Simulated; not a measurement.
Reactions of `BSCO`.

Isolated molecules relaxed with PBE0-D4/def2-TZVP; ΔE leaves out vibrations. CBS: MP2 limit from def2 TZ/QZ plus the TZ coupled-cluster correction, frozen cores. This one scheme is used for every species. DFT in def2-TZVPP. def2 core potentials past Kr. For Br, I outer-core shells are correlated without core-valence functions, which leaves a few kJ/mol of doubt a bond. Scalar relativity is left out up to krypton. Each species was taken in one conformer, which may not be the lowest. Close contacts that the SMILES don't draw, and that count in the energies: O···B 1.75 Å in `BC(C)=O`; I···B 2.62 Å in `B[SiH](F)I`; F···B 1.87 Å in `B[SiH2]C(B)F`.

```csv
reaction,r2SCAN-D4 (kJ/mol),B2PLYP (kJ/mol),MP2/CBS(def2) (kJ/mol),PBE-D4 (kJ/mol)
`BSCO` + `N=C(O)Cl` → `BOC(=N)Cl` + `OCS`,26,12,16,30
`BSCO` + `O[SiH3]` → `OCO[SiH3]` + `BS`,19,16,28,23
`BSCO` + `BC(C)=O` → `BBC(C)=O` + `OCS`,116,116,129,118
`BSCO` + `CCF` → `OCCCF` + `BS`,3,-1,0,8
`BSCO` + `F[SiH2]I` → `B[SiH](F)I` + `OCS`,121,129,126,109
`BSCO` + H₂ → `BSC` + H₂O,-97,-105,-109,-94
`BSCO` + `OBF` → `BOBF` + `OCS`,9,-2,2,18
`BSCO` + `B[SiH2]CF` → `B[SiH2]C(B)F` + `OCS`,83,95,91,80
`BSCO` + `C[SiH](O)Br` → `BO[SiH](C)Br` + `OCS`,-15,-25,-20,-9
```

Problem. Give the CCSD(T)/CBS values in the same order. (Best estimate.)

Solution. The calculation gave: 12, 21, 117, -3, 123, -108, -1, 92, -23 kJ/mol.

Largest T1 diagnostic: 0.019, for `BBC(C)=O`.

Wall-clock times of runs on species here (2 to 12 atoms): PBE-D4/def2-TZVPP single point (22 runs), 0.1 to 5.5 s each; PBE0-D4/def2-TZVP vibrational analysis (19 runs), 0.15 s to 3.9 min each. They ran on 2 to 4 threads of various AMD EPYC, Arm Neoverse and Intel Xeon processors (where recorded). Some hosts were shared, and the program was a development build.
